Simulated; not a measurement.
Values are calculated unless marked as measured or tabulated.
Species: Pb3+. Configuration: [Kr] 4d10 4f14 5s2 5p5.5 5d10 6s1 7s0.5 (fractional occupations, a model configuration). Level of theory: Dirac Kohn-Sham, LDA (Slater exchange, Perdew-Wang correlation), spin-unpolarised, spherical densities, point nucleus; open shells fill j = l - 1/2 first (a radial shooting solver on a logarithmic mesh with Libxc functionals).

Radial electron density D(r) = 4 pi r^2 rho(r):

```
   r/bohr * D(r) (the largest magnitude, 154, reaches the edge; | marks zero)
 0.003513 |                      *
 0.004123 |                          *
   0.0048 |                             *
 0.005632 |                                 *
  0.00661 |                                     *
 0.007757 |                                        *
  0.00903 |                                         *
   0.0106 |                                          *
  0.01244 |                                          *
  0.01459 |                                        *
  0.01713 |                                      *
  0.01994 |                                     *
   0.0234 |                                     *
  0.02746 |                                        *
  0.03222 |                                            *
  0.03781 |                                                 *
  0.04402 |                                                     *
  0.05165 |                                                      *
  0.06062 |                                                   *
  0.07113 |                                              *
  0.08348 |                                           *
  0.09718 |                                            *
    0.114 |                                                *
   0.1338 |                                                   *
    0.157 |                                                *
   0.1843 |                                        *
   0.2146 |                                *
   0.2518 |                            *
   0.2955 |                               *
   0.3467 |                                  *
   0.4069 |                               *
   0.4737 |                        *
   0.5559 |                *
   0.6523 |           *
   0.7655 |         *
   0.8983 |        *
    1.046 |      *
    1.227 |    *
     1.44 |  *
     1.69 | *
    1.968 |*
    2.309 |*
     2.71 *
     3.18 *
    3.731 *
    4.344 *
    5.098 *
    5.982 *
     7.02 *
    8.238 *
    9.591 *
```

D(r) has 4 maxima, at r = 0.0108, 0.0496, 0.137, 0.352 bohr, and minima at 0.0213, 0.0883, 0.250 bohr, inside which lie 2.04, 11.07, 30.02 electrons.

Time and hardware: the calculation behind this took 0.31 s of wall time on one thread of Intel Xeon Platinum 8259CL. The host was shared with other jobs.
